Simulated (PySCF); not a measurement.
Mt⁷²⁺: ionisation energy

Mt⁷²⁺ [Kr] 4d1 [4d3/2^1, M_J = 3/2] → Mt⁷³⁺ [Kr], as a difference of total energies. Calculation: PySCF 2.14, in an uncontracted even-tempered set (15 s from 15 bohr⁻², ratio 2.8; 14 p from 20 bohr⁻², ratio 2.8; 9 d from 20 bohr⁻², ratio 2.8; 3 f from 70 bohr⁻², ratio 3); the two-component X2C-1e Hamiltonian. Correlated levels: [Ar] 3d10 frozen; the 86 highest virtual spinors dropped. "Screened" scales the spin-orbit matrix elements by Boettger's factors to mimic the two-electron term; Breit and QED terms are absent.

```csv
method,ionisation energy (eV)
GHF (spin-free),5364.8
GMP2 (spin-free),5364.4
GHF (screened spin-orbit),5448.8
GMP2 (screened spin-orbit),5448.7
```

Breit and QED terms and the two-electron picture change are absent.

The spin-free rows lack the spin-orbit shift.

For comparison: 5450 ± 70 eV (theoretical estimate listed by NIST; NIST Atomic Spectra Database, ionization energies).
